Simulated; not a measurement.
BEt2(iBu) (C₈H₁₉B). The state is a singlet with charge 0. Geometry r2SCAN-D4/def2-SVP.

```tsv
atom	x (Å)	y (Å)	z (Å)
B1	-0.418	0.125	0.231
C2	-0.557	1.591	-0.343
C3	-1.926	2.273	-0.248
H4	-0.313	1.440	-1.420
H5	0.238	2.262	0.029
H6	-1.956	3.221	-0.810
H7	-2.731	1.633	-0.643
H8	-2.183	2.510	0.797
C9	-1.632	-0.884	0.130
C10	-2.400	-0.839	1.468
H11	-1.273	-1.916	-0.032
H12	-2.328	-0.644	-0.693
H13	-3.240	-1.553	1.478
H14	-1.746	-1.092	2.319
H15	-2.820	0.161	1.664
C16	0.921	-0.360	0.932
C17	2.075	-0.734	-0.038
C18	2.666	0.478	-0.758
C19	1.648	-1.807	-1.042
H20	0.713	-1.250	1.556
H21	1.296	0.427	1.613
H22	2.884	-1.167	0.583
H23	1.945	0.929	-1.459
H24	3.554	0.189	-1.343
H25	2.973	1.262	-0.046
H26	0.872	-1.425	-1.729
H27	1.235	-2.694	-0.536
H28	2.500	-2.136	-1.660
```

B3LYP takes the VWN-RPA correlation.

(1) Estimate the orbital energies around the gap (eV) with HF/6-31G, PBE-D4/def2-SVP, revPBE-D4/def2-TZVP, B3LYP-D4/6-31G, PBE0-D4/def2-SVP.

Answers

(1) 
| orbital | HF/6-31G | PBE-D4/def2-SVP | revPBE-D4/def2-TZVP | B3LYP-D4/6-31G | PBE0-D4/def2-SVP |
| --- | --- | --- | --- | --- | --- |
| HOMO−9 | -13.78 | -8.68 | -8.71 | -9.82 | -10.18 |
| HOMO−8 | -13.66 | -8.56 | -8.61 | -9.77 | -10.09 |
| HOMO−7 | -13.41 | -8.45 | -8.48 | -9.57 | -9.93 |
| HOMO−6 | -13.21 | -8.17 | -8.22 | -9.34 | -9.66 |
| HOMO−5 | -13.07 | -8.08 | -8.13 | -9.24 | -9.56 |
| HOMO−4 | -12.63 | -7.76 | -7.82 | -8.89 | -9.20 |
| HOMO−3 | -12.40 | -7.66 | -7.68 | -8.73 | -9.08 |
| HOMO−2 | -12.26 | -7.64 | -7.67 | -8.68 | -9.05 |
| HOMO−1 | -11.00 | -6.42 | -6.46 | -7.44 | -7.80 |
| HOMO | -10.87 | -6.35 | -6.38 | -7.35 | -7.72 |
| LUMO | 3.77 | -1.31 | -1.32 | -0.24 | -0.33 |
| LUMO+1 | 5.64 | 0.69 | 0.24 | 2.01 | 1.52 |
| LUMO+2 | 6.67 | 1.41 | 0.90 | 2.89 | 2.30 |
| LUMO+3 | 6.76 | 1.47 | 1.01 | 2.93 | 2.36 |
| LUMO+4 | 7.23 | 1.77 | 1.19 | 3.40 | 2.66 |
| LUMO+5 | 7.60 | 2.24 | 1.68 | 3.73 | 3.16 |

Cost: 5 timed runs behind this (inputs of 28 atoms) took 1.1 to 5 s of wall time each (median 2.5 s), on 4 threads of AMD EPYC 7B13. For example: B3LYP-D4/6-31G single point, 2.2 s; PBE-D4/def2-SVP single point, 2.5 s; PBE0-D4/def2-SVP single point, 4 s; revPBE-D4/def2-TZVP single point, 5 s. Launch command: `dft run in.yaml --threads 4 --pin off --events-out ev --progress --plain --max-ram 6963MiB`. Each time covers all that its run computed. The hosts were shared, so the times are rough. The program was a development build.
